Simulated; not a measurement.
Molecular dynamics of BClH$_{4}$O$_{2}$

The input (input.yaml):

```yaml
crystal:
  periodic: [false, false, false]
  atoms:
    - { symbol: B, position_ang: [0.08732, 0.123599, 0.17873] }
    - { symbol: O, position_ang: [-0.018275, 0.083284, 1.695222] }
    - { symbol: H, position_ang: [-0.865076, -0.205914, 2.011252] }
    - { symbol: O, position_ang: [1.240427, -0.427158, -0.286035] }
    - { symbol: H, position_ang: [1.232002, -0.650957, -1.202189] }
    - { symbol: Cl, position_ang: [-1.498161, -0.290659, -0.643674] }
    - { symbol: H, position_ang: [0.143741, 1.516484, 0.210799] }
    - { symbol: H, position_ang: [0.020923, 1.18022, 1.186593] }
basis:
  gaussian: { orbitals: def2-SVP }
hamiltonian:
  xc: hf
md:
  timestep: 0.5
  n_steps: 200
  ensemble: nve
  temperature: 100.0
  initial_velocities: maxwell_boltzmann
  seed: 4970
```

Command:

```bash
$ dft run input.yaml --threads 1 --pin off --max-ram 2048MiB --backend cpu --events-out ev --progress --plain --runs-dir out
```

It starts at the highest image of a converged band. Of that band: The profile has 2 maxima (images 1, 5) with wells between them (image 3): this band takes more than one step, which may be the mechanism or a detour left from its start path. Neighbouring images differ by up to 2.6 eV, so the band resolves the path poorly. A vibrational analysis at the climbing image gives one clearly imaginary mode, 1943i cm⁻¹: a first-order saddle point.

Output, in part (one step line in 3, the closing report, with atoms numbered from 0):

```
md step     0: t =     0.00 fs  T =   100.0 K  F+E_penalty+E_count = -17305.99701919 eV  E_kin = 0.077556 eV  conserved = -17305.91946319 eV  (33 SCF iters)
md step     3: t =     1.50 fs  T =    85.1 K  F+E_penalty+E_count = -17305.98525016 eV  E_kin = 0.066029 eV  conserved = -17305.91922142 eV  (34 SCF iters)
md step     6: t =     3.00 fs  T =    71.1 K  F+E_penalty+E_count = -17305.97431191 eV  E_kin = 0.055160 eV  conserved = -17305.91915142 eV  (35 SCF iters)
md step     9: t =     4.50 fs  T =    74.5 K  F+E_penalty+E_count = -17305.97689043 eV  E_kin = 0.057789 eV  conserved = -17305.91910117 eV  (35 SCF iters)
md step    12: t =     6.00 fs  T =   113.5 K  F+E_penalty+E_count = -17306.00678412 eV  E_kin = 0.088059 eV  conserved = -17305.91872544 eV  (35 SCF iters)
md step    15: t =     7.50 fs  T =   244.4 K  F+E_penalty+E_count = -17306.10831739 eV  E_kin = 0.189569 eV  conserved = -17305.91874806 eV  (34 SCF iters)
md step    18: t =     9.00 fs  T =   478.2 K  F+E_penalty+E_count = -17306.29009610 eV  E_kin = 0.370891 eV  conserved = -17305.91920469 eV  (34 SCF iters)
md step    21: t =    10.50 fs  T =   782.8 K  F+E_penalty+E_count = -17306.52631810 eV  E_kin = 0.607117 eV  conserved = -17305.91920100 eV  (33 SCF iters)
md step    24: t =    12.00 fs  T =  1186.1 K  F+E_penalty+E_count = -17306.84034225 eV  E_kin = 0.919894 eV  conserved = -17305.92044828 eV  (33 SCF iters)
md step    27: t =    13.50 fs  T =  1475.2 K  F+E_penalty+E_count = -17307.06654752 eV  E_kin = 1.144075 eV  conserved = -17305.92247217 eV  (33 SCF iters)
md step    30: t =    15.00 fs  T =  1458.1 K  F+E_penalty+E_count = -17307.05045810 eV  E_kin = 1.130831 eV  conserved = -17305.91962731 eV  (33 SCF iters)
md step    33: t =    16.50 fs  T =  1563.8 K  F+E_penalty+E_count = -17307.13213477 eV  E_kin = 1.212817 eV  conserved = -17305.91931822 eV  (34 SCF iters)
md step    36: t =    18.00 fs  T =  1828.5 K  F+E_penalty+E_count = -17307.34025113 eV  E_kin = 1.418095 eV  conserved = -17305.92215564 eV  (33 SCF iters)
md step    39: t =    19.50 fs  T =  1833.8 K  F+E_penalty+E_count = -17307.34227366 eV  E_kin = 1.422208 eV  conserved = -17305.92006603 eV  (33 SCF iters)
md step    42: t =    21.00 fs  T =  1735.6 K  F+E_penalty+E_count = -17307.26609752 eV  E_kin = 1.346081 eV  conserved = -17305.92001615 eV  (33 SCF iters)
md step    45: t =    22.50 fs  T =  1613.2 K  F+E_penalty+E_count = -17307.17106450 eV  E_kin = 1.251165 eV  conserved = -17305.91989962 eV  (33 SCF iters)
md step    48: t =    24.00 fs  T =  1526.6 K  F+E_penalty+E_count = -17307.10295210 eV  E_kin = 1.184000 eV  conserved = -17305.91895200 eV  (36 SCF iters)
md step    51: t =    25.50 fs  T =  1605.3 K  F+E_penalty+E_count = -17307.16591235 eV  E_kin = 1.245023 eV  conserved = -17305.92088932 eV  (37 SCF iters)
md step    54: t =    27.00 fs  T =  1571.8 K  F+E_penalty+E_count = -17307.13956004 eV  E_kin = 1.219044 eV  conserved = -17305.92051578 eV  (38 SCF iters)
md step    57: t =    28.50 fs  T =  1485.1 K  F+E_penalty+E_count = -17307.07022791 eV  E_kin = 1.151802 eV  conserved = -17305.91842585 eV  (36 SCF iters)
md step    60: t =    30.00 fs  T =  1536.4 K  F+E_penalty+E_count = -17307.11348564 eV  E_kin = 1.191559 eV  conserved = -17305.92192646 eV  (36 SCF iters)
md step    63: t =    31.50 fs  T =  1362.2 K  F+E_penalty+E_count = -17306.97670871 eV  E_kin = 1.056468 eV  conserved = -17305.92024101 eV  (35 SCF iters)
md step    66: t =    33.00 fs  T =  1186.0 K  F+E_penalty+E_count = -17306.83887148 eV  E_kin = 0.919792 eV  conserved = -17305.91907913 eV  (36 SCF iters)
md step    69: t =    34.50 fs  T =  1190.1 K  F+E_penalty+E_count = -17306.84347187 eV  E_kin = 0.923008 eV  conserved = -17305.92046386 eV  (37 SCF iters)
md step    72: t =    36.00 fs  T =  1206.2 K  F+E_penalty+E_count = -17306.85466267 eV  E_kin = 0.935512 eV  conserved = -17305.91915049 eV  (39 SCF iters)
md step    75: t =    37.50 fs  T =  1288.6 K  F+E_penalty+E_count = -17306.92088224 eV  E_kin = 0.999410 eV  conserved = -17305.92147254 eV  (37 SCF iters)
md step    78: t =    39.00 fs  T =  1198.9 K  F+E_penalty+E_count = -17306.85018712 eV  E_kin = 0.929846 eV  conserved = -17305.92034125 eV  (38 SCF iters)
md step    81: t =    40.50 fs  T =  1123.4 K  F+E_penalty+E_count = -17306.78939898 eV  E_kin = 0.871292 eV  conserved = -17305.91810739 eV  (37 SCF iters)
md step    84: t =    42.00 fs  T =  1368.1 K  F+E_penalty+E_count = -17306.98236475 eV  E_kin = 1.061081 eV  conserved = -17305.92128411 eV  (38 SCF iters)
md step    87: t =    43.50 fs  T =  1478.6 K  F+E_penalty+E_count = -17307.06802391 eV  E_kin = 1.146746 eV  conserved = -17305.92127751 eV  (37 SCF iters)
md step    90: t =    45.00 fs  T =  1411.9 K  F+E_penalty+E_count = -17307.01377152 eV  E_kin = 1.095002 eV  conserved = -17305.91876916 eV  (37 SCF iters)
md step    93: t =    46.50 fs  T =  1447.5 K  F+E_penalty+E_count = -17307.04322414 eV  E_kin = 1.122589 eV  conserved = -17305.92063514 eV  (37 SCF iters)
md step    96: t =    48.00 fs  T =  1434.8 K  F+E_penalty+E_count = -17307.03238923 eV  E_kin = 1.112787 eV  conserved = -17305.91960251 eV  (34 SCF iters)
md step    99: t =    49.50 fs  T =  1485.2 K  F+E_penalty+E_count = -17307.07253140 eV  E_kin = 1.151894 eV  conserved = -17305.92063726 eV  (33 SCF iters)
md step   102: t =    51.00 fs  T =  1461.6 K  F+E_penalty+E_count = -17307.05488747 eV  E_kin = 1.133538 eV  conserved = -17305.92134899 eV  (34 SCF iters)
md step   105: t =    52.50 fs  T =  1342.7 K  F+E_penalty+E_count = -17306.95917535 eV  E_kin = 1.041360 eV  conserved = -17305.91781563 eV  (34 SCF iters)
md step   108: t =    54.00 fs  T =  1493.7 K  F+E_penalty+E_count = -17307.08023743 eV  E_kin = 1.158441 eV  conserved = -17305.92179607 eV  (33 SCF iters)
md step   111: t =    55.50 fs  T =  1476.2 K  F+E_penalty+E_count = -17307.06555818 eV  E_kin = 1.144886 eV  conserved = -17305.92067260 eV  (33 SCF iters)
md step   114: t =    57.00 fs  T =  1369.1 K  F+E_penalty+E_count = -17306.98045650 eV  E_kin = 1.061819 eV  conserved = -17305.91863752 eV  (35 SCF iters)
md step   117: t =    58.50 fs  T =  1473.7 K  F+E_penalty+E_count = -17307.06350660 eV  E_kin = 1.142918 eV  conserved = -17305.92058884 eV  (38 SCF iters)
md step   120: t =    60.00 fs  T =  1577.9 K  F+E_penalty+E_count = -17307.14342457 eV  E_kin = 1.223783 eV  conserved = -17305.91964119 eV  (37 SCF iters)
md step   123: t =    61.50 fs  T =  1730.1 K  F+E_penalty+E_count = -17307.26326529 eV  E_kin = 1.341761 eV  conserved = -17305.92150404 eV  (33 SCF iters)
md step   126: t =    63.00 fs  T =  1740.9 K  F+E_penalty+E_count = -17307.27064534 eV  E_kin = 1.350177 eV  conserved = -17305.92046790 eV  (33 SCF iters)
md step   129: t =    64.50 fs  T =  1741.6 K  F+E_penalty+E_count = -17307.26953237 eV  E_kin = 1.350681 eV  conserved = -17305.91885162 eV  (33 SCF iters)
md step   132: t =    66.00 fs  T =  1955.6 K  F+E_penalty+E_count = -17307.43858397 eV  E_kin = 1.516682 eV  conserved = -17305.92190148 eV  (37 SCF iters)
md step   135: t =    67.50 fs  T =  1973.6 K  F+E_penalty+E_count = -17307.45184314 eV  E_kin = 1.530639 eV  conserved = -17305.92120447 eV  (38 SCF iters)
md step   138: t =    69.00 fs  T =  1858.9 K  F+E_penalty+E_count = -17307.36151664 eV  E_kin = 1.441715 eV  conserved = -17305.91980125 eV  (37 SCF iters)
md step   141: t =    70.50 fs  T =  1793.6 K  F+E_penalty+E_count = -17307.31149764 eV  E_kin = 1.391030 eV  conserved = -17305.92046733 eV  (37 SCF iters)
md step   144: t =    72.00 fs  T =  1687.6 K  F+E_penalty+E_count = -17307.22871797 eV  E_kin = 1.308869 eV  conserved = -17305.91984897 eV  (36 SCF iters)
md step   147: t =    73.50 fs  T =  1598.9 K  F+E_penalty+E_count = -17307.16102029 eV  E_kin = 1.240018 eV  conserved = -17305.92100183 eV  (40 SCF iters)
md step   150: t =    75.00 fs  T =  1393.4 K  F+E_penalty+E_count = -17307.00058539 eV  E_kin = 1.080674 eV  conserved = -17305.91991095 eV  (38 SCF iters)
md step   153: t =    76.50 fs  T =  1266.3 K  F+E_penalty+E_count = -17306.90113270 eV  E_kin = 0.982130 eV  conserved = -17305.91900277 eV  (38 SCF iters)
md step   156: t =    78.00 fs  T =  1297.2 K  F+E_penalty+E_count = -17306.92736979 eV  E_kin = 1.006082 eV  conserved = -17305.92128754 eV  (38 SCF iters)
md step   159: t =    79.50 fs  T =  1198.4 K  F+E_penalty+E_count = -17306.84890971 eV  E_kin = 0.929424 eV  conserved = -17305.91948602 eV  (38 SCF iters)
md step   162: t =    81.00 fs  T =  1185.2 K  F+E_penalty+E_count = -17306.83844017 eV  E_kin = 0.919180 eV  conserved = -17305.91925973 eV  (38 SCF iters)
md step   165: t =    82.50 fs  T =  1308.2 K  F+E_penalty+E_count = -17306.93437652 eV  E_kin = 1.014572 eV  conserved = -17305.91980454 eV  (38 SCF iters)
md step   168: t =    84.00 fs  T =  1517.4 K  F+E_penalty+E_count = -17307.09700819 eV  E_kin = 1.176824 eV  conserved = -17305.92018452 eV  (38 SCF iters)
md step   171: t =    85.50 fs  T =  1683.0 K  F+E_penalty+E_count = -17307.22722773 eV  E_kin = 1.305286 eV  conserved = -17305.92194139 eV  (37 SCF iters)
md step   174: t =    87.00 fs  T =  1631.0 K  F+E_penalty+E_count = -17307.18405538 eV  E_kin = 1.264949 eV  conserved = -17305.91910634 eV  (37 SCF iters)
md step   177: t =    88.50 fs  T =  1751.4 K  F+E_penalty+E_count = -17307.27760237 eV  E_kin = 1.358297 eV  conserved = -17305.91930560 eV  (37 SCF iters)
md step   180: t =    90.00 fs  T =  2012.6 K  F+E_penalty+E_count = -17307.48278378 eV  E_kin = 1.560875 eV  conserved = -17305.92190853 eV  (37 SCF iters)
md step   183: t =    91.50 fs  T =  2077.8 K  F+E_penalty+E_count = -17307.53172738 eV  E_kin = 1.611477 eV  conserved = -17305.92025007 eV  (37 SCF iters)
md step   186: t =    93.00 fs  T =  2072.7 K  F+E_penalty+E_count = -17307.52857007 eV  E_kin = 1.607499 eV  conserved = -17305.92107061 eV  (37 SCF iters)
md step   189: t =    94.50 fs  T =  1968.6 K  F+E_penalty+E_count = -17307.44659975 eV  E_kin = 1.526752 eV  conserved = -17305.91984798 eV  (35 SCF iters)
md step   192: t =    96.00 fs  T =  1883.0 K  F+E_penalty+E_count = -17307.38073555 eV  E_kin = 1.460347 eV  conserved = -17305.92038845 eV  (38 SCF iters)
md step   195: t =    97.50 fs  T =  1761.7 K  F+E_penalty+E_count = -17307.28760174 eV  E_kin = 1.366336 eV  conserved = -17305.92126588 eV  (37 SCF iters)
md step   198: t =    99.00 fs  T =  1557.2 K  F+E_penalty+E_count = -17307.12611100 eV  E_kin = 1.207684 eV  conserved = -17305.91842676 eV  (38 SCF iters)
md step   200: t =   100.00 fs  T =  1568.7 K  F+E_penalty+E_count = -17307.13546865 eV  E_kin = 1.216614 eV  conserved = -17305.91885501 eV  (37 SCF iters)
Total energy: -17307.13546865 eV, -636.0254972751 hartree
Atom 0 at     0.130477     0.084333    -1.293797 Å, force     4.480857    -0.318588     2.826469 eV/Å
Atom 1 at    -0.237385    -0.022975     3.135285 Å, force     1.098430    -0.212783     2.321393 eV/Å
Atom 2 at    -1.001917     0.255559     3.608064 Å, force    -0.285915     0.068843    -0.360980 eV/Å
Atom 3 at     1.289644    -0.262994    -0.573522 Å, force    -2.578325    -0.577886    -1.566697 eV/Å
Atom 4 at     1.123196    -1.072830    -0.108624 Å, force     0.382775     0.191945     0.508025 eV/Å
Atom 5 at    -1.420593    -0.251458    -0.755704 Å, force    -2.477730    -1.044859     0.770853 eV/Å
Atom 6 at     0.309590     0.822022    -2.091521 Å, force     0.208661     1.744329    -2.517791 eV/Å
Atom 7 at    -0.393536    -0.041532     2.236444 Å, force    -0.828753     0.148999    -1.981272 eV/Å
Dipole moment:    -0.428622    -0.164597    -0.187774 e Å
```

The run went to its last step. The conserved energy stayed within 0.39 meV per atom of its start (net change 0.076 meV per atom), so the integration is sound. The kinetic energy rose, since the run started high on the potential surface and went downhill. It ends in pieces (BClH2O + H2O), so much of that is their flight and rotation, not heat. A run of 0.1 ps of so small a system gives no equilibrium averages. The orbitals stay closed-shell, which can raise the energy where a bond breaks towards radicals; this wasn't checked here.

Between its relaxed ends the band would form B1–H7, O2–H8 and break B1–O2, H7–H8. These pairs go: B1–H7 1.39 → 1.10 Å, O2–H8 1.21 → 0.91 Å, B1–O2 1.52 → 4.45 Å, H7–H8 1.04 → 4.47 Å. In the last frame they stand as after the step (other bonds may differ from the relaxed reactants and products). It ends as BClH2O + H2O. Pairs count as bonded within 1.25 times the sum of covalent radii (0.12 Å more for H–H).

Last frame:

```xyz
8
Properties=species:S:1:pos:R:3
B 0.131 0.084 -1.294
O -0.237 -0.023 3.135
H -1.002 0.256 3.608
O 1.290 -0.263 -0.574
H 1.123 -1.073 -0.109
Cl -1.421 -0.252 -0.756
H 0.310 0.822 -2.091
H -0.394 -0.042 2.236
```

Run time: 5.6 min on 1 thread of Arm Neoverse N1, with other jobs on the host, peak memory 0.13 GiB.
